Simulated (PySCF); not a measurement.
Several molecules and their computed UV-vis stick spectra, shuffled. Theory: TDDFT PBE0/def2-SVPD, vertical, gas phase, core orbitals frozen in the response in PySCF 2.14.0, density-fitted response routines. Geometries: GFN2-xTB; one conformer of each isolated species. Triplets are in the Tamm–Dancoff approximation.

A. `CO[C@@H]1C=CC1`
B. `C1C[C@@H](O)C=C1`
C. `COCc1c[nH]cn1`
D. `C#C[Si@@H]([SiH3])NC`

Lowest singlet levels (six at most, fewer where fewer were computed) with oscillator strengths:

1. 5.13 eV (f 0.013); 5.68 eV (f 0.001); 5.82 eV (f 0.006); 6.16 eV (f 0.000); 6.24 eV (f 0.009); 6.44 eV (f 0.010); T1 4.74 eV
2. 6.14 eV (f 0.006); 7.03 eV (f 0.022); 7.14 eV (f 0.093); 7.26 eV (f 0.014); 7.42 eV (f 0.050); 7.60 eV (f 0.018); T1 4.33 eV
3. 6.60 eV (f 0.014); 6.84 eV (f 0.076); 6.99 eV (f 0.098); 7.20 eV (f 0.005); 7.36 eV (f 0.065); 7.78 eV (f 0.039); T1 4.38 eV
4. 6.04 eV (f 0.000); 6.34 eV (f 0.043); 6.52 eV (f 0.049); 6.70 eV (f 0.039); 6.80 eV (f 0.042); 7.00 eV (f 0.027); T1 4.41 eV

**Question.** Match each spectrum to its molecule.

**Answer.** 1 = D, 2 = A, 3 = B, 4 = C.
- A: S1 at 6.14 eV, HOMO→LUMO (85%), HOMO-1→LUMO (14%); Löwdin shares by element: HOMO oxygen 39%, carbon 31% or more (atoms not listed hold the other 30%); LUMO carbon 67% or more, hydrogen 12% or more (atoms not listed hold the other 21%); HOMO -7.28 and LUMO 0.15 eV.
- B: S1 at 6.60 eV, HOMO-1→LUMO (77%), HOMO→LUMO (19%); Löwdin shares by element: HOMO carbon 77% or more (atoms not listed hold the other 23%); LUMO carbon 62% or more, oxygen 10% (atoms not listed hold the other 28%); HOMO -7.27 and LUMO 0.25 eV.
- C: S1 at 6.04 eV, HOMO→LUMO+1 (94%); Löwdin shares by element: HOMO carbon 67% or more, nitrogen 9% or more (atoms not listed hold the other 24%); LUMO carbon 50% or more, nitrogen 19% or more (atoms not listed hold the other 31%); HOMO -6.70 and LUMO 0.39 eV.
- D: S1 at 5.13 eV, HOMO→LUMO (98%); Löwdin shares by element: HOMO nitrogen 58%, carbon 12% or more, silicon 7% or more, hydrogen 6% or more (atoms not listed hold the other 17%); LUMO silicon 37%, carbon 31% or more (atoms not listed hold the other 32%); HOMO -6.93 and LUMO -0.54 eV.
A and C have S1 within 0.10 eV of each other; their strongest listed levels stand at 7.14 eV (f 0.093) and 6.52 eV (f 0.049).

Cost: 4 timed runs behind this (TDDFT PBE0/def2-SVPD; inputs of 14 to 16 atoms) took 20 to 35 s of wall time each, on one thread of Arm Neoverse V1 or Intel Xeon Platinum 8488C. The hosts were shared, so the times are rough.
